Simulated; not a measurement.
A geometry optimisation was started from the structure below. W(O)2F2 (intended: SMILES [O]=[W](=[O])([F])[F]), bond W1-O2 stretched by 0.5 A.

```xyz
5

W      0.0138    -0.0032     0.0865
O      1.6629    -0.4925    -1.2605
O      0.4353    -0.0174     1.7175
F     -0.6959     1.6365    -0.3446
F     -1.4162    -1.1234    -0.1987
```
Charge 0, spin multiplicity 1.

Question: Where does a relaxation with PBE0/def2-TZVP with def2 ECPs, restricted as run take it?

Answer: After 7 energy evaluations the energy has fallen by 79.2 kcal/mol and the intended bonds are there. The end point (C2v): minimum.

Final geometry:
```xyz
5

W      0.0025    -0.0006     0.0009
O      1.3313    -0.3959    -0.9703
O      0.5385    -0.0533     1.6057
F     -0.5502     1.7187    -0.3979
F     -1.3222    -1.2689    -0.2381
```

Spin–orbit coupling is left out, which matters for heavy atoms. Bonds are judged by distance (1.2 times the sum of covalent radii, 1.32 for bridging hydrogen, 1.5 where pieces are held stiffly; atoms across a flat four-ring of two O, N, S or halogen bridges, and doubly bridged s-block atoms, are not joined).
